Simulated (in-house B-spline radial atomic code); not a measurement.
# Response and correlation of Cn⁸²⁺

Closed shell [Ar] 3d10 4s2. Computed with a B-spline radial code for spherical atoms: Dirac-Hartree-Fock, relativistic RPA (time-dependent Dirac-Hartree-Fock) for the response and second-order many-body perturbation theory for correlation, no-pair Dirac-Coulomb Hamiltonian, finite nucleus.

The configuration is carried over from the isoelectronic series.

Command:
```bash
python run_mb.py task.json out
```
Settings (nuclear radius in fm, box in bohr, cutoff in hartree):
```
basis_form          2
Z                   112
core_configuration  [Ar] 3d10 4s2
rms_radius          6.07159
mass_number         285
speed_of_light      137.036
box_radius          1.312
lmax                7
intervals           53
virtual_cutoff      313600.0
```

Cost of the run: 2.3 s on 1 thread of AMD EPYC 9R45, with other jobs on the host.

```
multipole (bohr³, bohr⁵, bohr⁷)   uncoupled  coupled RPA
                         dipole   0.0028295    0.0031984
                     quadrupole  4.2856e-05   4.4335e-05
                       octupole   1.733e-06            ?
```

Question: What is the coupled octupole polarisability?

Answer: 1.788e-06 atomic units, +3 % against the uncoupled value.

Question: Which subshells carry the dipole polarisability?

Answer: 4s1/2 94.0 %, 3d5/2 3.0 %, 3d3/2 1.9 %.

Question: What does the dipole shielding factor come to?

Answer: The dipole shielding factor is 0.259, against the exact N/Z = 30/112 = 0.268 of the non-relativistic theorem.

Dipole polarisability at imaginary frequency:

```json
{"u (Eh)": "0", "α(iu) (bohr³)": "0.003198"}
{"u (Eh)": "37.8", "α(iu) (bohr³)": "0.0008559"}
{"u (Eh)": "113", "α(iu) (bohr³)": "0.000351"}
{"u (Eh)": "227", "α(iu) (bohr³)": "0.0001814"}
{"u (Eh)": "378", "α(iu) (bohr³)": "9.7e-05"}
{"u (Eh)": "756", "α(iu) (bohr³)": "3.336e-05"}
{"u (Eh)": "1510", "α(iu) (bohr³)": "9.909e-06"}
{"u (Eh)": "3780", "α(iu) (bohr³)": "1.771e-06"}
```

Question: What dispersion coefficients follow for two such ions (the dispersion part alone)?

Answer: C6 = (3/π)∫α(iu)²du = 0.0001361 hartree·bohr⁶ and C8 = 1.79e-05 hartree·bohr⁸.

Lowest J = 1 odd-parity excitations:

```json
{"energy (eV)": "197.61", "oscillator strength": "0.107", "leading channel": "4s1/2 → p1/2", "weight": "0.999"}
{"energy (eV)": "1197", "oscillator strength": "1.72", "leading channel": "4s1/2 → p3/2", "weight": "0.999"}
{"energy (eV)": "3352.8", "oscillator strength": "0.257", "leading channel": "4s1/2 → p1/2", "weight": "1.0"}
{"energy (eV)": "3820.2", "oscillator strength": "0.025", "leading channel": "4s1/2 → p3/2", "weight": "1.0"}
{"energy (eV)": "4561.1", "oscillator strength": "0.272", "leading channel": "3d3/2 → p1/2", "weight": "1.0"}
{"energy (eV)": "4928.9", "oscillator strength": "0.0725", "leading channel": "4s1/2 → p1/2", "weight": "1.0"}
{"energy (eV)": "5070.2", "oscillator strength": "0.226", "leading channel": "3d5/2 → p3/2", "weight": "0.999"}
{"energy (eV)": "5186.9", "oscillator strength": "0.0231", "leading channel": "4s1/2 → p3/2", "weight": "1.0"}
```

Second-order correlation energy by the highest angular momentum of the excited pair (hartree): s -0.05706, p -0.3708, d -0.5463, f -0.678, g -0.2031, h -0.08625, i -0.03859, k -0.01942.

Question: What is the second-order correlation energy at the partial-wave limit?

Answer: The listed waves sum to -1.9995 hartree; extrapolating the increments as (l + 1/2)⁻⁴ gives -2.0391 hartree, -1.85 eV per electron.
